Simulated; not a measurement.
Reactions of C₂H₃BCl₂ (`C=CB(Cl)Cl`).

Calculated with an electronic-structure code (gas phase, PBE0-D4/def2-TZVP geometries, no zero-point term in ΔE). CBS: MP2 limit from def2 TZ/QZ plus the TZ coupled-cluster correction, frozen cores. This one scheme is used for every species. Functionals use def2-TZVPP. For Ge outer-core shells are correlated without core-valence functions, which leaves a few kJ/mol of doubt a bond. Scalar relativity is left out up to krypton. One conformer a species, not always the lowest.

```csv
reaction,PBE-D4 (eV),CCSD(T)/CBS(def2) (eV)
`C=CB(Cl)Cl` + `N=O` → `C=CN=O` + `ClBCl`,0.15,0.30
`C=CB(Cl)Cl` + GeH₄ → `Cl[B](Cl)[GeH3]` + ethylene,0.34,0.33
`C=CB(Cl)Cl` + NH₃ → `NB(Cl)Cl` + ethylene,-0.95,-0.98
`C=CB(Cl)Cl` + `OCC(F)(F)F` → `FC(F)(F)COB(Cl)Cl` + ethylene,-0.92,-0.98
`C=CB(Cl)Cl` + H₂O → `OB(Cl)Cl` + ethylene,-1.01,-1.02
`C=CB(Cl)Cl` + `C=CCCC` → `CCB(Cl)Cl` + `C=CCC=C`,0.09,0.10
`C=CB(Cl)Cl` + `OCc1ccccc1` → `C=COCc1ccccc1` + `ClBCl`,0.76,0.85
`C=CB(Cl)Cl` + `CC(O)CO` → `C=CB(Cl)CO` + `CC(O)Cl`,1.09,1.21
`C=CB(Cl)Cl` + `CC(C)CCC(C)C` → `CC(C)CB(Cl)Cl` + `C=CCC(C)C`,0.06,0.07
`C=CB(Cl)Cl` + `CCC(C)Cl` → `C=CBCl` + `CCC(Cl)CCl`,1.53,1.51
```

Largest T1 diagnostic: 0.015, for `C=CN=O`.

Wall times of runs on species here: PBE0-D4/def2-TZVP vibrational analysis (21 runs), 0.8 s to 9 min each. They ran on 2 to 4 threads of various AMD EPYC, Arm Neoverse and Intel Xeon processors (where recorded), plus one NVIDIA H100 GPU for 3 of the runs. Some shared hosts and GPUs; development build.
